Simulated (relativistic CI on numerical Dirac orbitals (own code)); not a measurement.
**Electric-dipole lines of Cf LXXII**

Method of calculation: Dirac-Coulomb-Breit CI, separate exchange-only KLI orbitals for each configuration, QED by a radiative potential, unscaled Slater integrals (own radial code, finite nucleus).

Configuration list (outside the closed core [Ne]): 3s2 3p6 3d9, 3s2 3p5 3d10, 3s 3p6 3d10, 3s2 3p6 3d8 4s, 3s2 3p6 3d8 4p, 3s2 3p4 3d10 4s, 3s2 3p6 3d8 4d, 3s2 3p5 3d9 4s, 3s2 3p6 3d8 4f, 3s2 3p4 3d10 4p, 3s2 3p4 3d10 4d, 3s2 3p5 3d9 4p, 3s2 3p6 3d7 4s2, 3s 3p5 3d10 4s, 3s2 3p6 3d7 4s 4p, 3s2 3p5 3d9 4d. Levels of other configurations are missing.

| λ vac (Å) | Lower | Upper | A (s⁻¹) | log gf | S velocity/length |
| --- | --- | --- | --- | --- | --- |
| 2.8146 | 3s2 3p6 3d9 2D_5/2 [1] | 3s2 3p6 3d8 4f 2F°_7/2 [177] | 4.49e+14 | 0.63 | 0.96 |
| 2.8229 | 3s2 3p6 3d9 2D_5/2 [1] | 3s2 3p6 3d8 4f 2F°_7/2 [174] | 5.70e+14 | 0.74 | 0.96 |
| 2.8232 | 3s2 3p6 3d9 2D_5/2 [1] | 3s2 3p6 3d8 4f 2D°_5/2 [173] | 8.58e+14 | 0.79 | 0.96 |
| 2.8344 | 3s2 3p6 3d9 2D_5/2 [1] | 3s2 3p6 3d8 4f 2D°_3/2 [161] | 2.24e+14 | 0.03 | 0.96 |
| 2.8359 | 3s2 3p6 3d9 2D_5/2 [1] | 3s2 3p6 3d8 4f 2P°_3/2 [159] | 3.41e+14 | 0.22 | 0.95 |
| 3.1440 | 3s2 3p6 3d9 2D_5/2 [1] | 3s2 3p5 3d9 4s 2F°_7/2 [48] | 8.35e+13 | 0.00 | 0.96 |
| 14.908 | 3s2 3p6 3d8 4s 2F_7/2 [7] | 3s2 3p5 3d9 4s 2D°_5/2 [52] | 8.47e+12 | 0.23 | 0.92 |
| 14.910 | 3s2 3p6 3d8 4p 2G°_9/2 [12] | 3s2 3p5 3d9 4p 2F_7/2 [94] | 7.60e+12 | 0.31 | 0.90 |
| 14.929 | 3s2 3p6 3d8 4s 4F_9/2 [6] | 3s2 3p5 3d9 4s 4D°_7/2 [51] | 7.39e+12 | 0.30 | 0.91 |
| 17.813 | 3s2 3p6 3d8 4p 2F°_5/2 [14] | 3s2 3p6 3d8 4d 2G_7/2 [61] | 6.79e+12 | 0.41 | 1.04 |
| 17.885 | 3s2 3p6 3d8 4p 4G°_7/2 [24] | 3s2 3p6 3d8 4d 4H_9/2 [107] | 7.25e+12 | 0.54 | 1.06 |
| 17.916 | 3s2 3p6 3d8 4p 2G°_9/2 [12] | 3s2 3p6 3d8 4d 2H_11/2 [57] | 7.21e+12 | 0.62 | 1.07 |
| 17.969 | 3s2 3p6 3d8 4p 2H°_9/2 [28] | 3s2 3p6 3d8 4d 2I_11/2 [114] | 7.18e+12 | 0.62 | 1.08 |
| 19.511 | 3s2 3p6 3d8 4s 4F_9/2 [6] | 3s2 3p6 3d8 4p 4F°_9/2 [36] | 3.34e+12 | 0.28 | 0.99 |
| 19.518 | 3s2 3p6 3d8 4s 2D_5/2 [8] | 3s2 3p6 3d8 4p 2F°_7/2 [40] | 5.14e+12 | 0.37 | 1.03 |
| 19.632 | 3s2 3p6 3d8 4s 4F_7/2 [16] | 3s2 3p6 3d8 4p 4G°_9/2 [63] | 5.94e+12 | 0.54 | 1.05 |
| 19.649 | 3s2 3p6 3d8 4s 2F_7/2 [7] | 3s2 3p6 3d8 4p 2F°_7/2 [38] | 3.60e+12 | 0.22 | 1.00 |
| 19.651 | 3s2 3p6 3d8 4s 4F_9/2 [6] | 3s2 3p6 3d8 4p 4G°_11/2 [35] | 5.88e+12 | 0.61 | 1.06 |
| 19.657 | 3s2 3p6 3d8 4s 2F_7/2 [7] | 3s2 3p6 3d8 4p 2D°_5/2 [37] | 4.96e+12 | 0.24 | 0.96 |
| 19.718 | 3s2 3p6 3d8 4s 2G_9/2 [20] | 3s2 3p6 3d8 4p 2H°_11/2 [71] | 5.85e+12 | 0.61 | 1.07 |

Terms are leading LS components. Brackets give the number of a level in order of energy, since labels repeat. The list gives strong lines, with weight on those to low levels, among the lowest 200 of 694 levels, so that lines to higher ones, which can be the strongest, are missing. Levels whose partners in the same complex of configurations lie outside the list can be far off, and so can their lines. Rates are taken at the computed energies, electric ones in the length gauge. A velocity-to-length ratio far from 1 marks an uncertain rate.

At this charge energies of transitions that change n are usually good to better than 1 %, and those within a shell (Δn = 0) to a few per cent.

LS names give the leading component of a level, which can be under half, so a name can repeat, a term be missing and a line seem to break the LS rules.

Timing: the calculation behind this took 0.49 s of wall time on one thread (processor not recorded).
